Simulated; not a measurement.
C₄H₁₀BrIn⁺, that is InEt2Br with one electron fewer. Total charge 1; doublet. Geometry PBE0-D4/def2-SVP, that of the neutral singlet; atoms count from 1.

```
atom   x (Å)   y (Å)   z (Å)
 In1  -0.009   0.010  -0.043
  C2  -0.257  -2.116   0.300
  C3  -1.088  -2.826  -0.759
  H4  -0.680  -2.241   1.310
  H5   0.769  -2.522   0.344
  H6  -1.114  -3.915  -0.582
  H7  -2.131  -2.473  -0.770
  H8  -0.689  -2.662  -1.772
  C9   0.453   1.826   1.046
 C10   1.006   2.949   0.181
 H11   1.141   1.557   1.864
 H12  -0.495   2.122   1.529
 H13   1.146   3.873   0.767
 H14   1.984   2.690  -0.255
 H15   0.337   3.186  -0.661
Br16  -0.374   0.541  -2.499
```

In the def2 sets In takes a core potential; there is no spin–orbit coupling.

Problem. Estimate the Mulliken populations from the PBE0/def2-TZVP orbitals of the program.

Solution. 
```
atom  charge (e)  spin (α − β)
 In1        0.77          0.02
  C2       -0.32          0.33
  C3       -0.39          0.01
  H4        0.19          0.00
  H5        0.19          0.01
  H6        0.20          0.04
  H7        0.17          0.00
  H8        0.17          0.00
  C9       -0.32          0.33
 C10       -0.39          0.01
 H11        0.19          0.00
 H12        0.19          0.01
 H13        0.20          0.04
 H14        0.17          0.00
 H15        0.17          0.00
Br16       -0.20          0.20
```
Mulliken values depend strongly on the basis.

Problem. Where does the spin sit?

Solution. Summed by element: In 0.02, C 0.67, H 0.11, Br 0.20, of 1 unpaired in all. Largest on single atoms: C2 0.33, C9 0.33, Br16 0.20.

Problem. And the Mayer bond orders between heavy atoms (over 0.3)?

Solution. In1–C2 0.77 (2.17 Å); In1–C9 0.77 (2.17 Å); In1–Br16 1.02 (2.54 Å); C2–C3 1.05 (1.52 Å); C9–C10 1.05 (1.52 Å).
